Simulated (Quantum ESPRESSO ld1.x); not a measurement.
Values are calculated unless marked as measured or tabulated.
ld1.x (Quantum ESPRESSO 7.5) input

```
 &input
    zed=87.0,
    iswitch=1,
    rel=0,
    dft='SLA-VWN',
    config='[Kr] 4d3',
    prefix='ld1',
    max_out_wfc=37,
    file_charge='ld1.rho',
 /
```

Command: `OMP_NUM_THREADS=1 ld1.x < ld1.in > ld1.out`

Output (excerpt):

```
     Program LD1 v.7.5 starts

     --------------------------- All-electron run ----------------------------

     atomic number is 87.00
     dft =SLA-VWN   lsd =0 sic =0 latt =0  beta=0.20 tr2=1.0E-14
     Exchange-correlation= SLA-VWN
                           (   1   2   0   0   0   0   0)
     mesh =2009 r(mesh) =  99.29467 a.u. xmin = -7.00 dx = 0.00800
     1 Ry =  13.60569312 eV

     n l     nl                  e(Ry)          e(Ha)          e(eV)
     1 0     1S 1( 2.00)     -6742.3733     -3371.1866    -91734.6614
     2 0     2S 1( 2.00)     -1299.0081      -649.5041    -17673.9059
     2 1     2P 1( 6.00)     -1260.6383      -630.3191    -17151.8573
     3 0     3S 1( 2.00)      -444.4745      -222.2373     -6047.3841
     3 1     3P 1( 6.00)      -426.4955      -213.2477     -5802.7666
     4 0     4S 1( 2.00)      -211.2186      -105.6093     -2873.7761
     4 1     4P 1( 6.00)      -203.0898      -101.5449     -2763.1769
     3 2     3D 1(10.00)      -393.3772      -196.6886     -5352.1693
     4 2     4D 1( 3.00)      -188.6235       -94.3117     -2566.3528

     final scf error:  1.2E-16 reached in  19 iterations

     Etot =  -41708.402919 Ry,  -20854.201459 Ha, -567471.730765 eV

     Ekin =   41700.801774 Ry,   20850.400887 Ha,  567368.311922 eV
     Encl =  -91492.965321 Ry,  -45746.482660 Ha,-1244825.209065 eV
     Eh   =    8664.225000 Ry,    4332.112500 Ha,  117882.786503 eV
     Exc  =    -580.464373 Ry,    -290.232186 Ha,   -7897.620124 eV

     normalization and overlap integrals

     s(1S/1S) =  1.000000  <r> =   0.0174  <r2> =    0.0004  r(max) =   0.0116
     s(2S/2S) =  1.000000  <r> =   0.0729  <r2> =    0.0062  r(max) =   0.0627
     s(2P/2P) =  1.000000  <r> =   0.0615  <r2> =    0.0046  r(max) =   0.0485
     s(3S/3S) =  1.000000  <r> =   0.1799  <r2> =    0.0368  r(max) =   0.1690
     s(3P/3P) =  1.000000  <r> =   0.1706  <r2> =    0.0336  r(max) =   0.1585
     s(4S/4S) =  1.000000  <r> =   0.3532  <r2> =    0.1399  r(max) =   0.3500
     s(4P/4P) =  1.000000  <r> =   0.3485  <r2> =    0.1372  r(max) =   0.3444
     s(3D/3D) =  1.000000  <r> =   0.1480  <r2> =    0.0254  r(max) =   0.1237
     s(4D/4D) =  1.000000  <r> =   0.3350  <r2> =    0.1281  r(max) =   0.3257

     ------------------------ End of All-electron run ------------------------
```

Run on one thread of a shared host, so times are rough (Intel(R) Xeon(R) Processor @ 2.60GHz): 0.34 s of CPU time, 1.3 s wall, 19 iterations on 2009 mesh points.
